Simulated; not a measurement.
Input (RI-MP2/def2-TZVPPD) for the barium atom as a triplet, an excited state (the run ends in the 6s6p configuration; the ground state is the 6s² singlet). A basis named .json is the Basis Set Exchange file of that set.

Input:
```yaml
crystal:
  periodic: [false, false, false]
  atoms:
    - {symbol: Ba, position_ang: [0.00000000, 0.00000000, 0.00000000]}
basis:
  gaussian:
    orbitals: def2-TZVPPD.json
    fitting: {mean_field: def2-universal-jkfit, correlation: def2-TZVPPD-RIFIT.json}
magnetization: {spin_polarized: true, initial_magnetization: 2}
correlation: {method: mp2, electrons: outside_noble_gas}
scf: {lower_state_search: full}
```

Output:

```
Functional definition: HF
integrals: 0.00 GiB planned
130 factors; integrals over basis functions are off by at most 4.1e-1 eV
109 factors; integrals over basis functions are off by at most 2.1e-1 eV
mean field: 0.05 GiB planned
mean field evaluation 1: about -681.8562 eV, gradient 1.6e0 eV
mean field evaluation 2: about -681.9596 eV, gradient 7.7e-1 eV
mean field evaluation 4: about -682.0154 eV, gradient 1.9e-1 eV
mean field evaluation 8: about -682.0020 eV, gradient 5.1e-1 eV
mean field evaluation 16: about -681.6828 eV, gradient 2.1e0 eV
mean field evaluation 32: about -682.0089 eV, gradient 1.1e-2 eV
mean field evaluation 64: about -682.0180 eV, gradient 1.8e-1 eV
mean field evaluation 96: about -682.0199 eV, gradient 2.5e-3 eV
mean field evaluation 128: about -681.5367 eV, gradient 2.5e0 eV
mean field evaluation 160: about -682.0088 eV, gradient 3.5e-3 eV
mean field -682.01990055 eV, -25.0637690554 hartree, gradient 5.2e-6 eV, S^2 2.000196; 22 other end points of the search recorded, 0 dependent functions left out
4 core orbitals not correlated
reference -682.01990055 eV, -25.0637690554 hartree; 2, 0 occupied and 34, 36 virtual orbitals, 109 factors
second order -0.02716260 eV of doubles, -0.00000000 eV of singles
Total energy: -682.04706315 eV, -25.0647672625 hartree
```
